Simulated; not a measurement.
Bk XV, 83 electrons, occupied as [Hg] 5f2 6p1.

Method: Dirac Kohn-Sham, LB94 model potential, spin-unpolarised, spherical densities, finite nucleus; open shells fill j = l - 1/2 first; Fermi nuclear charge, rms radius 5.82 fm (estimated from 0.836 A^(1/3) + 0.57 fm); computed with a radial shooting solver on a logarithmic mesh with Libxc functionals.

Energy parts (eV):
part                   energy
kinetic            1106281.61
electron-nucleus  -2269163.90
Hartree             302298.20
(The LB94 potential has no energy functional, so no total or exchange-correlation energy is given.)

Orbitals (lengths in bohr, moments of r in powers of bohr; <r^-3> diverges for s and p1/2; r(90%) holds 90 % of the orbital's charge):
| orbital | occ. | eigenvalue (eV) | <r^2> | <r> | <r^-3> | r(90%) | small-component weight |
|---|---|---|---|---|---|---|---|
| 1s1/2 | 2 | -132362.0 | 0.0002243 | 0.01259 | - | 0.0235 | 1.44e-01 |
| 2s1/2 | 2 | -25472.06 | 0.003271 | 0.05194 | - | 0.0825 | 3.44e-02 |
| 2p1/2 | 2 | -24668.39 | 0.002219 | 0.04166 | - | 0.0711 | 3.47e-02 |
| 2p3/2 | 4 | -19636.74 | 0.003376 | 0.05261 | 43140 | 0.0856 | 2.87e-02 |
| 3s1/2 | 2 | -6747.652 | 0.02120 | 0.1356 | - | 0.200 | 1.19e-02 |
| 3p1/2 | 2 | -6369.019 | 0.01889 | 0.1268 | - | 0.192 | 1.19e-02 |
| 3p3/2 | 4 | -5194.484 | 0.02492 | 0.1464 | 10950 | 0.219 | 1.01e-02 |
| 3d3/2 | 4 | -4587.237 | 0.01857 | 0.1258 | 1962 | 0.196 | 1.00e-02 |
| 3d5/2 | 6 | -4356.284 | 0.02016 | 0.1315 | 1459 | 0.203 | 9.59e-03 |
| 4s1/2 | 2 | -1969.655 | 0.09739 | 0.2935 | - | 0.420 | 4.40e-03 |
| 4p1/2 | 2 | -1794.386 | 0.09624 | 0.2906 | - | 0.421 | 4.32e-03 |
| 4p3/2 | 4 | -1481.083 | 0.1224 | 0.3283 | 2959 | 0.473 | 3.62e-03 |
| 4d3/2 | 4 | -1199.825 | 0.1199 | 0.3227 | 506.0 | 0.477 | 3.42e-03 |
| 4d5/2 | 6 | -1143.138 | 0.1279 | 0.3336 | 365.3 | 0.492 | 3.26e-03 |
| 4f5/2 | 6 | -773.6477 | 0.1171 | 0.3172 | 94.01 | 0.488 | 2.93e-03 |
| 4f7/2 | 8 | -758.0745 | 0.1208 | 0.3224 | 87.32 | 0.495 | 2.87e-03 |
| 5s1/2 | 2 | -648.4052 | 0.3956 | 0.5948 | - | 0.838 | 1.54e-03 |
| 5p1/2 | 2 | -576.5110 | 0.4210 | 0.6123 | - | 0.869 | 1.45e-03 |
| 5p3/2 | 4 | -493.8251 | 0.5304 | 0.6881 | 778.5 | 0.974 | 1.20e-03 |
| 5d3/2 | 4 | -386.0441 | 0.6242 | 0.7436 | 117.3 | 1.07 | 1.01e-03 |
| 5d5/2 | 6 | -373.1095 | 0.6627 | 0.7666 | 83.77 | 1.10 | 9.61e-04 |
| 6s1/2 | 2 | -285.6555 | 1.462 | 1.149 | - | 1.59 | 5.38e-04 |
| 6p1/2 | 1 | -258.4012 | 1.621 | 1.209 | - | 1.68 | 4.95e-04 |
| 5f5/2 | 2 | -249.4082 | 0.9415 | 0.9081 | 15.62 | 1.34 | 6.71e-04 |
| 5f7/2 | 0 | -246.8806 | 0.9650 | 0.9197 | 14.48 | 1.36 | 6.56e-04 |
| 6p3/2 | 0 | -234.5277 | 1.952 | 1.327 | 232.5 | 1.84 | 4.30e-04 |

The highest occupied level is 5f5/2 at -249.41 eV. The density falls to 0.001 e/bohr^3 at r = 2.29 bohr.

Cost: the calculation behind this needed 0.23 s of wall time on one thread (processor not recorded).
